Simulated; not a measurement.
Consider the formal loss of a carbene: `CBSCN` → `BSCN` + `[CH2]` (triplet).

Calculated with an electronic-structure code (gas phase, PBE0-D4/def2-TZVP geometries, no zero-point term in ΔE). CCSD(T)/CBS adds triple-zeta CCSD(T) − MP2 to the extrapolated MP2 energy (def2 sets, frozen cores). This one scheme is used for every species. Triplets are unrestricted, without spin–orbit coupling. Each species was taken in one conformer, which may not be the lowest.

```
          species  CCSD(T)/def2-TZVPP energy (Eh)
          `CBSCN`                      -558.09448
           `BSCN`                      -518.83244
`[CH2]` (triplet)                       -39.07850
```

**Question.** Work out ΔE.

**Answer.** ΔE = (-518.83244) + (-39.07850) − (-558.09448) = 0.18354 Eh = +115.2 kcal/mol. CCSD(T)/CBS gives +118.0 kcal/mol.

Largest T1 diagnostic among the species: 0.013.

From PBE to PBE0 (25 % exact exchange), in def2-TZVPP and without D4, ΔE moves by −2.4 kcal/mol. In def2-TZVPP, CCSD(T) changes the Hartree–Fock value by +33.7 kcal/mol (the triples alone add +2.9 kcal/mol) and MP2 changes it by +37.1 kcal/mol. The D4 term adds +2.2 kcal/mol with B3LYP and +1.2 kcal/mol with PBE0; it sums over pairs of atoms, weighted by their polarisabilities, and B3LYP, whose exchange is more repulsive, gets the larger term.

B3LYP here is the variant with VWN-RPA as its local correlation; programs differ in this.

Wall times of runs on species here (3 to 13 atoms): PBE0-D4/def2-TZVPP single point (3 runs), 0.5 to 3.4 s each; CCSD(T)/def2-TZVPP single point (3 runs), 1 s to 2.8 min each. They ran on 2 to 4 threads of various AMD EPYC and Arm Neoverse processors. The hosts were shared, so the times are rough. The program was a development build.
